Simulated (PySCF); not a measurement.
silanone (H₂OSi), SMILES O=[SiH2]. Atoms are numbered in the order given.

```xyz
4

Si     0.0000     0.0000     0.4374
O      0.0000     0.0000    -1.0821
H      0.0000    -1.2270     1.2664
H      0.0000     1.2270     1.2664
```

Geometry optimised at B3LYP-D3(BJ)/def2-TZVP.

The numbers are results of PBE/def2-TZVPD in PySCF, not measurements.

Mulliken values depend strongly on the basis, most of all with diffuse functions as here. ESP charges are fitted to the potential on shells at 1.4 to 2.0 van der Waals radii. Atomic charges (e):

```tsv
atom	Mulliken	ESP fit	IAO	meta-Löwdin
Si1	0.33	0.76	1.03	…
O2	-0.35	-0.58	-0.75	…
H3	0.01	-0.09	-0.14	…
H4	0.01	-0.09	-0.14	…
```

Fill in the missing entries. (Estimate from the structure and the level; the computed values follow.)


- Si1, meta-Löwdin: 0.92
- O2, meta-Löwdin: -0.72
- H3, meta-Löwdin: -0.10
- H4, meta-Löwdin: -0.10
